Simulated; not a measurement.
All-electron atom: Ir3+ in [Xe] 4f14 5d6 (the NIST ground configuration). Method: Dirac Kohn-Sham, exchange-only B88, spin-unpolarised, spherical densities, finite nucleus; open shells are shared between the two j in proportion to 2j + 1; Fermi nuclear charge, rms radius 5.4032 fm; computed with a radial shooting solver on a logarithmic mesh with Libxc functionals.

Radial electron density D(r) = 4 pi r^2 rho(r):

r (bohr)  D(r) (e/bohr)
0.00154           17.74
0.001778          21.71
0.002054          26.41
0.002372          31.91
0.002739          38.27
0.003138          45.07
0.003624          53.06
0.004185          61.77
0.004834          70.96
0.005582          80.30
0.006447          89.33
0.007445          97.49
0.00853           103.8
0.009851          108.5
0.01138           110.6
0.01314           110.0
0.01517           107.2
0.01752           103.1
0.02024           99.34
0.02319           97.85
0.02678           100.1
0.03093           107.1
0.03572           118.0
0.04125           130.1
0.04764           139.5
0.05502           142.1
0.06303           137.2
0.07279           126.2
0.08407           115.3
0.09709           111.1
0.1121            116.3
0.1295            126.5
0.1495            131.9
0.1713            125.1
0.1979            105.5
0.2285            83.46
0.2639            71.21
0.3048            72.95
0.352             81.05
0.4065            83.46
0.4657            75.09
0.5379            58.31
0.6212            41.21
0.7174            29.27
0.8285            22.85
0.9568            19.28
1.105             16.05
1.266             12.58
1.462             8.852
1.689             5.666
1.95              3.318
2.252             1.772
2.601            0.8470
3.004            0.3519
3.441            0.1306
3.974           0.03713
4.59           0.008166
5.301          0.001329

D(r) has 4 maxima, at r = 0.0118, 0.0537, 0.150, 0.391 bohr, and minima at 0.0232, 0.0963, 0.277 bohr, inside which lie 2.03, 11.09, 29.97 electrons.

The calculation behind this needed 0.17 s (wall time) on one thread (processor not recorded).
